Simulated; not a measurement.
Reactions of CH₆OS₂Si, SMILES `OCS[SiH2]S`.

Gas-phase electronic energies from the program, PBE0-D4/def2-TZVP geometries. CBS: MP2 limit from def2 TZ/QZ plus the TZ coupled-cluster correction, frozen cores. This one scheme is used for every species. Functionals use def2-TZVPP. B3LYP here is the variant with VWN-RPA as its local correlation; programs differ in this. For Ge, Se outer-core shells are correlated without core-valence functions, which leaves a few kJ/mol of doubt a bond. Scalar relativity is left out up to krypton. Each species was taken in one conformer, which may not be the lowest.

| reaction | CCSD(T)/CBS(def2) (kcal/mol) |
| --- | --- |
| `OCS[SiH2]S` + `CCC` → `CCC[SiH2]S` + `OCS` | 18.7 |
| `OCS[SiH2]S` + `N=CS` → `N=CSCO` + `S[SiH2]S` | ? |
| `OCS[SiH2]S` + CH₃SH → `CS[SiH2]S` + `OCS` | ? |
| `OCS[SiH2]S` + `C[SeH]` → `C[Se][SiH2]S` + `OCS` | 1.0 |
| `OCS[SiH2]S` + `CNC` → `CN(C)[SiH2]S` + `OCS` | 3.4 |
| `OCS[SiH2]S` + NH₃ → `N[SiH2]S` + `OCS` | 5.9 |
| `OCS[SiH2]S` + `NBCl` → `NB(Cl)CO` + `S[SiH2]S` | -7.5 |
| `OCS[SiH2]S` + `[SH][GeH]` → `OCS[SiH3]` + `[SH][Ge][SH]` | -8.9 |
| `OCS[SiH2]S` + `FCOB[SiH3]` → `FCOB[SiH2]S` + `OCS[SiH3]` | ? |

Question: Fill in the missing values. (Estimate.)

Answer: the program gave: `OCS[SiH2]S` + `N=CS` → `N=CSCO` + `S[SiH2]S`: -1.6 kcal/mol; `OCS[SiH2]S` + CH₃SH → `CS[SiH2]S` + `OCS`: +2.2 kcal/mol; `OCS[SiH2]S` + `FCOB[SiH3]` → `FCOB[SiH2]S` + `OCS[SiH3]`: +2.9 kcal/mol.

Largest T1 diagnostic: 0.015, for `[SH][GeH]`.

Wall-clock times of runs on species here (4 to 15 atoms): PBE0-D4/def2-TZVPP single point (22 runs), 0.35 to 4.4 s each on 2 to 4 threads, plus one NVIDIA H100 GPU for 2 of the runs; PBE0-D4/def2-TZVP vibrational analysis (14 runs), 7.5 s to 3 min each on 2 to 4 threads. They ran on various AMD EPYC, Arm Neoverse and Intel Xeon processors (where recorded). Some hosts and some GPUs were shared, and the program was a development build.
